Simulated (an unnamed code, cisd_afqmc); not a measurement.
System: SiHCl, charge 0, singlet. SiHCl (SMILES [SiH]Cl).
B3LYP-D3(BJ)/def2-TZVP minimum from the unnamed code:
```
Si
H 1 1.5263
Cl 1 2.0943 2 94.91
```

Atomisation energy term by term, kcal/mol (programs: unnamed code, cisd_afqmc). Open shells are spin-unrestricted; no spin-orbit coupling. Correlated methods leave the cores frozen. Rows without X2C or -DK are non-relativistic. AFQMC is phaseless with a CISD trial state; ± is one standard error, without the phaseless bias. Outlying blocks are dropped, and bars are widened where a walk drifts. Over all cases where full CI ran beside it in this data, AFQMC minus full CI had a median of +0.1 mEh and passed +0.4 mEh in a tenth of the cases. CBS(X,Y): correlation extrapolated as X^-3, Hartree-Fock from the larger set (Q,5: extrapolated as (X+1)exp(-9√X)). A bracket is a step between two methods taken in the basis named. 'core' is core correlation in cc-pwCVTZ (1s frozen past Ne), 'X2C' scalar relativity in cc-pVTZ-DK, both at CCSD(T). For partners of very few electrons the exact lower level stands in for a higher one. The restricted determinant of HClSi ([SiH]Cl, singlet) is unstable towards broken spin symmetry in at least one set run.

```tsv
term	basis	kcal/mol
Hartree-Fock	CBS(cc-pV(Q+d)Z,cc-pV(5+d)Z)	127.05
CCSD correlation	CBS(cc-pV(Q+d)Z,cc-pV(5+d)Z)	48.66
(T)	CBS(cc-pV(Q+d)Z,cc-pV(5+d)Z)	4.03
CCSDT(Q) - CCSD(T)	cc-pV(Q+d)Z	0.06
CCSDTQ - CCSDT(Q)	cc-pV(D+d)Z	-0.03
core correlation	cc-pwCVTZ	0.25
scalar relativity	X2C, cc-pVTZ-DK	-0.34
minus zero-point energy	B3LYP-D3(BJ)/def2-TZVP, harmonic	-4.75
sum: D0		174.9
```

The step beyond CCSD(T) by other levels: CCSDTQ in cc-pV(D+d)Z 0.30; AFQMC/CISD in cc-pV(D+d)Z 0.52 ± 0.20; CCSDT(Q) in cc-pV(D+d)Z 0.33; AFQMC/CISD in cc-pV(T+d)Z 0.72 ± 0.26; CCSDT(Q) in cc-pV(T+d)Z 0.09 kcal/mol.
